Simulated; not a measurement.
Consider the formal exchange of groups at the Si–As bond: `[SiH3][AsH2]` + `[BH2][SnH2][CH3]` → `[BH2][SnH]([CH3])[SiH3]` + `[AsH3]`.

Calculated with an electronic-structure code (gas phase, PBE0-D4/def2-TZVP geometries, no zero-point term in ΔE). CCSD(T)/CBS is the MP2 limit (def2-TZVPP, def2-QZVPP) plus CCSD(T) − MP2 in def2-TZVPP, frozen cores. DFT in def2-TZVPP. B3LYP here is the variant with VWN-RPA as its local correlation; programs differ in this. Elements past krypton have def2 core potentials. For As, Sn outer-core shells are correlated without core-valence functions, which leaves a few kJ/mol of doubt a bond. Scalar relativity is left out up to krypton.

```tsv
level	ΔE (kJ/mol)
ωB97X-V	-0.8
r2SCAN	-3.1
PBE0	-2.8
B3LYP	-2.3
HF/def2-TZVPP	5.1
MP2/def2-TZVPP	-2.4
CCSD/def2-TZVPP	-1.5
HF/CBS(def2)	4.9
```

Task: What does CCSD(T)/CBS give? (Estimate.)

Result: the program gave: -4.7 kJ/mol. The listed levels differ from it by 3.9, 1.6, 1.9, 2.4, 9.8, 2.3, 3.2, 9.6 kJ/mol.

Largest T1 diagnostic among the species: 0.013.

In def2-TZVPP, CCSD(T) changes the Hartree–Fock value by −7.7 kJ/mol (the triples alone add −1.1 kJ/mol) and MP2 changes it by −7.5 kJ/mol.

CCSD(T)/CBS has its own doubt, a few kJ/mol and more with outer-core shells, so smaller differences from it don't rank the levels.

Wall-clock times of runs on species here (4 to 13 atoms): PBE0-D4/def2-TZVPP single point (4 runs), 0.35 to 3.3 s each on 2 to 4 threads; CCSD(T)/def2-QZVPP single point, 2.5 min on 2 threads. They ran on Arm Neoverse V1 or Intel Xeon Platinum 8559C (where recorded). Some hosts were shared, and the program was a development build.
